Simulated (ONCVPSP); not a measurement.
**Nd: ONCV pseudisation with PBE, scalar-relativistic reference atom.**

ONCVPSP 4.0.1 was run on this input:

```
# ATOM AND REFERENCE CONFIGURATION
# atsym  z   nc   nv     iexc    psfile
  Nd 60.00   10    5        4      upf
#
#   n    l    f
    1    0    2.00
    2    0    2.00
    2    1    6.00
    3    0    2.00
    3    1    6.00
    3    2   10.00
    4    0    2.00
    4    1    6.00
    4    2   10.00
    4    3    3.00
    5    0    2.00
    5    1    6.00
    5    2    1.00
    6    0    1.75
    6    1    0.25
#
# PSEUDOPOTENTIAL AND OPTIMIZATION
# lmax
    2
#
#   l,   rc,      ep,       ncon, nbas, qcut
    0    2.05    0.00    4    9    6.80
    1    2.50    0.00    4    8    5.60
    2    2.50    0.00    4    8    4.20
#
# LOCAL POTENTIAL
# lloc, lpopt,  rc(5),   dvloc0
    4    5    1.35    1.00
#
# VANDERBILT-KLEINMAN-BYLANDER PROJECTORs
# l, nproj, debl
    0    2    0.60
    1    2    3.90
    2    1    1.50
#
# MODEL CORE CHARGE
# icmod, fcfact, rcfact
    0    0.00    0.00
#
# LOG DERIVATIVE ANALYSIS
# epsh1, epsh2, depsh
   -3.00    5.00    0.02
#
# OUTPUT GRID
# rlmax, drl
    6.00    0.01
#
# TEST CONFIGURATIONS
# ncnf
    4
# nvcnf
#   n    l    f
    5
    5    0    2.00
    5    1    6.00
    5    2    1.00
    6    0    2.00
    6    1    0.00
#
    5
    5    0    2.00
    5    1    6.00
    5    2    1.00
    6    0    1.00
    6    1    0.00
#
    5
    5    0    2.00
    5    1    6.00
    5    2    1.00
    6    0    0.00
    6    1    0.00
#
    5
    5    0    1.00
    5    1    6.00
    5    2    1.00
    6    0    2.00
    6    1    0.00
#
```

Command:

```bash
oncvpsp.x < Nd.dat > Nd.out
```

Resulting log (shortened: citation, most of the input echo, consistency checks and plot data are left out):

```
ONCVPSP  (Optimized Norm-Conservinng Vanderbilt PSeudopotential)
scalar-relativistic version 4.0.1

#   n    l    f        energy (Ha)
    1    0    2.00    -1.5952903E+03
    2    0    2.00    -2.5823979E+02
    2    1    6.00    -2.3086225E+02
    3    0    2.00    -5.6255424E+01
    3    1    6.00    -4.7622971E+01
    3    2   10.00    -3.5650400E+01
    4    0    2.00    -1.1396762E+01
    4    1    6.00    -8.5640577E+00
    4    2   10.00    -4.5361945E+00
    4    3    3.00    -2.6495526E-01
    5    0    2.00    -1.6173306E+00
    5    1    6.00    -9.1796608E-01
    5    2    1.00    -1.1651775E-01
    6    0    1.75    -1.4867606E-01
    6    1    0.25    -5.4687889E-02

Reference configufation results
  iterations    28
  all-electron total energy (Ha)   -9.62389337D+03

Begin loop to  construct optimized pseudo wave functions
and semi-local pseudopoentials for all angular momenta

Calculating optimized projector #   1

 for l=   0

    Fraction of norm inside rc  0.894635
    Optimizing pswf for qcut=   6.81 a_B^-1,  ecut=  23.16 Ha
    Residual kinetic energy error=  8.44D-08 Ha
 ERROR pspot:  first pseudo wave function has node,          program will stop
 ERROR pspot: try changing psp parameters for this l
```

The run stopped because the optimised pseudo-wave of the first projector has a node, so the radial equation cannot be inverted for a potential.

The run took about 0.31 s on one core of a shared server CPU.
